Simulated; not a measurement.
The numbers below are computed, except where a source is named.
Charge is removed step by step from the 7s down level of neutral fermium, starting from [Rn] 5f12 7s(up 1, down 1). Code: a radial shooting solver on a logarithmic mesh with Libxc functionals. Model: scalar-relativistic Kohn-Sham, PBE, spin-polarised, spherical densities, finite nucleus; open shells are filled with parallel spins first (spin-orbit coupling, left out, can overturn this in heavy ions); Fermi nuclear charge, rms radius 5.89 fm (estimated from 0.836 A^(1/3) + 0.57 fm).

removed (e),E - E(0) (eV),eigenvalue (eV),E minus straight line (eV)
0,0.000,-3.994,0.000
0.1,0.423,-4.474,-0.225
0.2,0.894,-4.960,-0.402
0.3,1.414,-5.453,-0.529
0.4,1.984,-5.953,-0.607
0.5,2.604,-6.460,-0.635
0.6,3.275,-6.974,-0.612
0.7,3.998,-7.497,-0.537
0.8,4.774,-8.025,-0.409
0.9,5.602,-8.545,-0.229
1,6.479,-8.977,0.000

Removing the whole electron costs 6.479 eV by Delta-SCF, against 3.994 eV from minus the eigenvalue at the starting occupation. Slater's transition state (half an electron removed) gives 6.460 eV. Integrating minus the eigenvalue over the occupation (Janak's theorem) gives 6.483 eV. In this scalar-relativistic scheme the density is built from large components alone, so the theorem holds only approximately. The mean slope of the eigenvalue, de/dn, is 4.98 eV per electron. Ionisation energy of Fm in the NIST Atomic Spectra Database: 6.5 eV (semi-empirical).

Timing: 11 timed runs behind this took 0.47 to 0.51 s of wall time each (median 0.5 s), on one thread (processor not recorded).
